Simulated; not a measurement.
This geometry of CH₄O₂SSi (9 atoms, charge 0, multiplicity 1) is a first-order saddle point.

Computed with RKS PBE-D4/6-31G.

```xyz
9
Properties=species:S:1:pos:R:3
O -0.644 1.866 0.433
C -0.934 0.534 0.638
S -1.689 -0.058 2.042
O -0.574 -0.198 -0.425
Si 0.950 -0.987 -0.886
H -0.974 2.382 1.214
H 1.966 0.058 -1.285
H 0.554 -1.852 -2.047
H 1.433 -1.791 0.298
```

(1) Which two structures does it join? (They come from a converged band through this point; their orientation in space is the band's.)

(2) How far does it lie above each of them?

Results:

(1) No bond is made or broken. The dihedral S3–C2–O4–Si5 goes from 0 to -180°.

First end point:

```xyz
9
Properties=species:S:1:pos:R:3
O -1.957 1.331 0.309
C -0.755 0.703 0.463
S 0.244 0.865 1.845
O -0.489 -0.045 -0.617
Si 1.041 -1.013 -0.727
H -2.134 1.877 1.117
H 2.227 -0.086 -0.697
H 0.845 -1.637 -2.082
H 1.067 -2.041 0.372
```

Last end point:

```xyz
9
Properties=species:S:1:pos:R:3
O -0.063 0.751 1.282
C -1.034 0.758 0.288
S -2.478 1.635 0.382
O -0.664 -0.021 -0.739
Si 0.899 -0.947 -0.778
H -0.351 1.330 2.032
H 2.059 0.014 -0.721
H 0.797 -1.624 -2.117
H 0.924 -1.942 0.354
```

(2) 0.35 eV above the first and 0.25 eV above the second. This is the barrier of this one path; another mechanism may lie lower. Limits of this set-up: no polarisation functions.

The run took 4.5 min on 1 thread of Arm Neoverse V1, on a shared host, peak memory 0.11 GiB.
